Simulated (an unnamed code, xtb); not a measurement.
One start relaxed at several levels (xtb for GFN2-xTB, else the unnamed code in def2-TZVP with def2 ECPs; the unnamed code runs restricted): ZrHCl3, start shape: square planar, trans Cl/Cl, Cl/H.

```xyz
5

Zr     0.1307    -0.0237    -0.0360
Cl    -0.0110     1.9514    -1.8490
Cl    -2.4187     0.4388     0.6671
Cl     0.2724    -1.9989     1.7769
H      2.0266    -0.3677    -0.5590
```
Charge 0, spin multiplicity 1.

The start has about C2v symmetry, which a relaxation tends to keep; saddle points are then followed down their imaginary modes, and whether a run stops on one can hang on numerical noise. Bonds are judged by distance (1.2 times the sum of covalent radii, 1.32 for bridging hydrogen, 1.5 where pieces are held stiffly; atoms across a flat four-ring of two O, N, S or halogen bridges, and doubly bridged s-block atoms, are not joined).

```
level                  first stationary point  lowering from it (kcal/mol)                                                   final structure  point group  Cl–Zr bonds (Å)  Zr–H bonds (Å)  lowest mode (cm⁻¹)  rough cost (core-s, shared machine)
----------  ---------------------------------  ---------------------------  ----------------------------------------------------------------  -----------  ---------------  --------------  ------------------  -----------------------------------
GFN2-xTB    saddle of order 2, 275i, 32i cm⁻¹                         30.1  same bonds, four-coordinate with largest angles of 117° and 117°          C3v            2.274           1.758                  98                                    -
PBE-D3(BJ)  saddle of order 2, 695i, 73i cm⁻¹                         51.7                                           same bonds, tetrahedral          C3v            2.327           1.838                  90                                  200
```
